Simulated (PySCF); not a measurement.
C2H5BO3, SMILES OB1COCO1. Atoms are numbered in the order given.

```xyz
11

O      2.1381    -0.1047     0.3515
B      0.8013    -0.0309     0.1169
C     -0.0804     1.2543    -0.1847
O     -1.4099     0.7186    -0.0141
C     -1.3373    -0.6553    -0.2761
O     -0.0350    -1.1268     0.0930
H      2.4287    -1.0258     0.4873
H      0.0734     1.6493    -1.2215
H      0.0509     2.1058     0.5128
H     -2.1137    -1.1788     0.3220
H     -1.4858    -0.8876    -1.3636
```
Charge 0, spin multiplicity 1.

Geometry optimised at PBE-D3(BJ)/def2-SVP. This is a generated structure with no PubChem entry under its InChIKey; it may be hypothetical. Other conformers were not sampled.

Method: PBE/def2-TZVP (PySCF).

Atomic charges (e):

```json
[
 {"atom": "O1", "Mulliken": "-0.38", "meta-Löwdin": "-0.48", "Löwdin": "0.21"},
 {"atom": "B2", "Mulliken": "0.21", "meta-Löwdin": "(withheld)", "Löwdin": "-0.90"},
 {"atom": "C3", "Mulliken": "-0.16", "meta-Löwdin": "(withheld)", "Löwdin": "-0.25"},
 {"atom": "O4", "Mulliken": "-0.26", "meta-Löwdin": "-0.37", "Löwdin": "0.19"},
 {"atom": "C5", "Mulliken": "0.10", "meta-Löwdin": "0.18", "Löwdin": "-0.35"},
 {"atom": "O6", "Mulliken": "-0.26", "meta-Löwdin": "-0.38", "Löwdin": "0.35"},
 {"atom": "H7", "Mulliken": "0.32", "meta-Löwdin": "0.35", "Löwdin": "0.22"},
 {"atom": "H8", "Mulliken": "0.10", "meta-Löwdin": "(withheld)", "Löwdin": "0.15"},
 {"atom": "H9", "Mulliken": "0.13", "meta-Löwdin": "(withheld)", "Löwdin": "0.15"},
 {"atom": "H10", "Mulliken": "0.11", "meta-Löwdin": "(withheld)", "Löwdin": "0.12"},
 {"atom": "H11", "Mulliken": "0.08", "meta-Löwdin": "(withheld)", "Löwdin": "0.11"}
]
```

What belongs in the gaps? (Estimate from the structure and the level; the computed values follow.)


- B2, meta-Löwdin: 0.39
- C3, meta-Löwdin: -0.15
- H8, meta-Löwdin: 0.11
- H9, meta-Löwdin: 0.14
- H10, meta-Löwdin: 0.12
- H11, meta-Löwdin: 0.09

Give the Mayer and Wiberg (Löwdin basis) orders of the bonds. (Estimate from the structure and the level; the computed values follow.)


```
bond    Mayer  Wiberg
------  -----  ------
O1–B2    1.39    2.03
B2–C3    1.04    1.17
C3–O4    0.96    1.37
O4–C5    1.09    1.55
B2–O6    1.27    1.79
C5–O6    1.01    1.35
O1–H7    0.87    0.93
C3–H8    0.91    0.84
C3–H9    0.94    0.85
C5–H10   0.95    0.90
C5–H11   0.93    0.89
```
